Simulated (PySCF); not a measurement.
From one molecule to another.

First species: C3H9FO2Si2.
SMILES: `F/C=C\O[SiH2]OC[SiH3]`

Second species: C6H11F3.
Numbering: `[CH3:1][CH2:2][CH2:3][C@@H:4]([CH2:5][F:6])[CH:7]([F:8])[F:9]` (hydrogens: H10, H11, H12 on C1; H13, H14 on C2; H15, H16 on C3; H17 on C4; H18, H19 on C5; H20 on C7)

Geometry (GFN2-xTB, Å), atoms numbered from 1 in this order:
```xyz
20
C6H11F3 angstrom
C      2.8082   -0.0349    0.3689
C      1.3762   -0.5164    0.5729
C      0.4092    0.2597   -0.3185
C     -1.0254   -0.2797   -0.2907
C     -1.7063   -0.0620    1.0587
F     -2.9576   -0.6307    1.0484
C     -1.8633    0.4000   -1.3769
F     -1.3889    0.0992   -2.6097
F     -1.7979    1.7505   -1.2690
H      2.8893    1.0266    0.5911
H      3.1213   -0.1932   -0.6605
H      3.4884   -0.5755    1.0221
H      1.3154   -1.5809    0.3359
H      1.1045   -0.3905    1.6225
H      0.7668    0.2058   -1.3494
H      0.4012    1.3116   -0.0246
H     -1.0274   -1.3513   -0.5181
H     -1.8418    1.0034    1.2697
H     -1.1524   -0.5431    1.8682
H     -2.9247    0.1120   -1.3439
```

Levels: PBE0/pcSseg-1 for dipole moment, HOMO energy, LUMO energy and HOMO–LUMO gap; GFN2-xTB for rotational constant A and rotational constant C. Geometries: GFN2-xTB. All species are isolated and taken at one optimised geometry, non-relativistic unless stated; the electronic structure was computed with PySCF and density fitting.

The conformers computed, where there is a choice (atom-mapped SMILES and torsion angles):
- `[F:1]/[CH:2]=[CH:3]\[O:4][SiH2:5][O:6][CH2:7][SiH3:8]`: C2–C3–O4–Si5 0°, C3–O4–Si5–O6 180°, O4–Si5–O6–C7 179°, Si5–O6–C7–Si8 -173°
- `[CH3:1][CH2:2][CH2:3][C@@H:4]([CH2:5][F:6])[CH:7]([F:8])[F:9]`: C1–C2–C3–C4 173°, C2–C3–C4–C5 68°, C3–C4–C5–F6 -177°, C3–C4–C7–F8 64°

```tsv
property	column X	column Y
dipole moment	2.22 D	0.36 D
HOMO energy	-9.02 eV	-6.87 eV
LUMO energy	1.29 eV	0.47 eV
HOMO–LUMO gap	10.31 eV	7.34 eV
rotational constant A	1.782 GHz	5.273 GHz
rotational constant C	0.744 GHz	0.463 GHz
```

(1) Which column belongs to which species?

(2) How does each property change from the first species to the second?

Results:

(1) Column X is the second species and column Y the first. The first has 17 atoms and 80 electrons, the second 20 and 74.

(2) dipole moment +1.86 D; HOMO energy -2.15 eV; LUMO energy +0.82 eV; HOMO–LUMO gap +2.97 eV; rotational constant A -3.491 GHz; rotational constant C +0.281 GHz.

On the first: A dipole of 0.36 D is allowed in C1, and pure rotational transitions are dipole-allowed. The dipole matches unit charges of opposite sign 0.07 Å apart (1 e·Å = 4.8032 D).

On the second: A dipole of 2.22 D is allowed in C1, and pure rotational transitions are dipole-allowed. In atomic units the dipole is 0.87 e·bohr (1 au = 2.5417 D).

Of two timed runs behind this (PBE0/pcSseg-1 NMR shielding; inputs of 17 to 20 atoms), the shorter took 72 s of wall time and the longer 81 s, on one thread of AMD EPYC or Arm Neoverse N1. The hosts were shared with other jobs.
